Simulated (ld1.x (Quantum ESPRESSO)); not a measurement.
Logarithmic derivatives: dysprosium (Dy), ultrasoft

```json
{
  "Element": "dysprosium",
  "Generator": "ld1.x (Quantum ESPRESSO) 7.5",
  "Type": "ultrasoft",
  "Functional": "PW91",
  "Relativity": "scalar-relativistic",
  "Frozen core": "[Kr] 4d10 4f9",
  "Valence charge": "11",
  "Reference configuration": "5s2 5p6 5d1 6s2 6p0",
  "Partial waves": "5s (bound): rcut 1.75, rcutus 2.25 bohr; 6s (bound): rcut 1.75, rcutus 2.25 bohr; 5p (bound): rcut 2.30, rcutus 2.70 bohr; 6p (bound, empty): rcut 2.30, rcutus 2.70 bohr; 5d (bound): rcut 1.60, rcutus 2.00 bohr; 5d channel at 1.5 Ry: rcut 1.60, rcutus 2.00 bohr",
  "Local potential": "all-electron potential smoothed inside 1.70 bohr (lloc = -1)",
  "Core correction": "Bessel-smoothed model core inside 1.44 bohr",
  "Augmentation charge": "PSQ, inside the norm-conserving radii"
}
```

The phase is arctan(r·u′/u) with u = r·R(r), unwrapped; energies in Ry, scanned from -6 to 5 Ry. A pole is an energy at which the radial function vanishes at the test radius. The pseudo phase is shifted by a multiple of π to meet the all-electron one at the reference energy, and phase errors are pseudo minus all-electron; the curves can meet again beyond the range given. Levels narrower than the energy grid can be missing from the lists of poles.

Problem. For each channel, where are the poles, and over which energies does the pseudopotential scatter like the atom?

Solution.

| channel | radius (bohr) | reference energy (Ry) | poles, all-electron | poles, pseudo | unbroken range about the reference energy with phases within 0.05 rad | phase error 1 Ry above the reference energy (rad) |
| --- | --- | --- | --- | --- | --- | --- |
| s | 2.94 | -0.32 | -3.85, 2.20 | -3.85, 2.21 | the whole range | +0.000 |
| p | 2.94 | -0.10 | -1.98, 3.54 | -2.80, -1.99, 2.62 | -2.2 to 0.5 | -0.199 |
| d | 2.94 | -0.17 | 0.52 | 0.52 | the whole range | +0.000 |

The ghost test of this file was not conclusive. Its overlap operator is not positive definite in a basis up to 400 Ry (lowest eigenvalue p -0.34), so the file is unfit for use: the generalised eigenproblem breaks down once the basis is large enough, and its test numbers describe a broken file.

Phases in the d channel:

```json
{"E (Ry)": "-6.00", "all-electron": "1.430", "pseudo": "1.430"}
{"E (Ry)": "-5.74", "all-electron": "1.427", "pseudo": "1.427"}
{"E (Ry)": "-5.48", "all-electron": "1.423", "pseudo": "1.423"}
{"E (Ry)": "-5.22", "all-electron": "1.419", "pseudo": "1.419"}
{"E (Ry)": "-4.96", "all-electron": "1.415", "pseudo": "1.415"}
{"E (Ry)": "-4.70", "all-electron": "1.411", "pseudo": "1.411"}
{"E (Ry)": "-4.44", "all-electron": "1.406", "pseudo": "1.406"}
{"E (Ry)": "-4.18", "all-electron": "1.400", "pseudo": "1.400"}
{"E (Ry)": "-3.92", "all-electron": "1.394", "pseudo": "1.394"}
{"E (Ry)": "-3.66", "all-electron": "1.388", "pseudo": "1.388"}
{"E (Ry)": "-3.40", "all-electron": "1.380", "pseudo": "1.380"}
{"E (Ry)": "-3.14", "all-electron": "1.371", "pseudo": "1.371"}
{"E (Ry)": "-2.88", "all-electron": "1.361", "pseudo": "1.361"}
{"E (Ry)": "-2.62", "all-electron": "1.350", "pseudo": "1.350"}
{"E (Ry)": "-2.36", "all-electron": "1.336", "pseudo": "1.336"}
{"E (Ry)": "-2.10", "all-electron": "1.319", "pseudo": "1.319"}
{"E (Ry)": "-1.84", "all-electron": "1.297", "pseudo": "1.297"}
{"E (Ry)": "-1.58", "all-electron": "1.268", "pseudo": "1.268"}
{"E (Ry)": "-1.32", "all-electron": "1.227", "pseudo": "1.227"}
{"E (Ry)": "-1.06", "all-electron": "1.163", "pseudo": "1.163"}
{"E (Ry)": "-0.80", "all-electron": "1.046", "pseudo": "1.046"}
{"E (Ry)": "-0.54", "all-electron": "0.765", "pseudo": "0.765"}
{"E (Ry)": "-0.28", "all-electron": "-0.153", "pseudo": "-0.153"}
{"E (Ry)": "-0.02", "all-electron": "-1.128", "pseudo": "-1.128"}
{"E (Ry)": "0.24", "all-electron": "-1.433", "pseudo": "-1.433"}
{"E (Ry)": "0.50", "all-electron": "-1.563", "pseudo": "-1.563"}
{"E (Ry)": "0.76", "all-electron": "-1.643", "pseudo": "-1.643"}
{"E (Ry)": "1.02", "all-electron": "-1.704", "pseudo": "-1.704"}
{"E (Ry)": "1.28", "all-electron": "-1.761", "pseudo": "-1.761"}
{"E (Ry)": "1.54", "all-electron": "-1.823", "pseudo": "-1.823"}
{"E (Ry)": "1.80", "all-electron": "-1.902", "pseudo": "-1.902"}
{"E (Ry)": "2.06", "all-electron": "-2.017", "pseudo": "-2.017"}
{"E (Ry)": "2.32", "all-electron": "-2.212", "pseudo": "-2.212"}
{"E (Ry)": "2.58", "all-electron": "-2.599", "pseudo": "-2.601"}
{"E (Ry)": "2.84", "all-electron": "-3.297", "pseudo": "-3.301"}
{"E (Ry)": "3.10", "all-electron": "-3.911", "pseudo": "-3.914"}
{"E (Ry)": "3.36", "all-electron": "-4.220", "pseudo": "-4.223"}
{"E (Ry)": "3.62", "all-electron": "-4.379", "pseudo": "-4.381"}
{"E (Ry)": "3.88", "all-electron": "-4.473", "pseudo": "-4.474"}
{"E (Ry)": "4.14", "all-electron": "-4.535", "pseudo": "-4.537"}
{"E (Ry)": "4.40", "all-electron": "-4.579", "pseudo": "-4.581"}
{"E (Ry)": "4.66", "all-electron": "-4.613", "pseudo": "-4.615"}
{"E (Ry)": "4.92", "all-electron": "-4.641", "pseudo": "-4.643"}
```

Time and hardware: the calculation behind this took 2.8 s of wall time on one thread (processor not recorded).
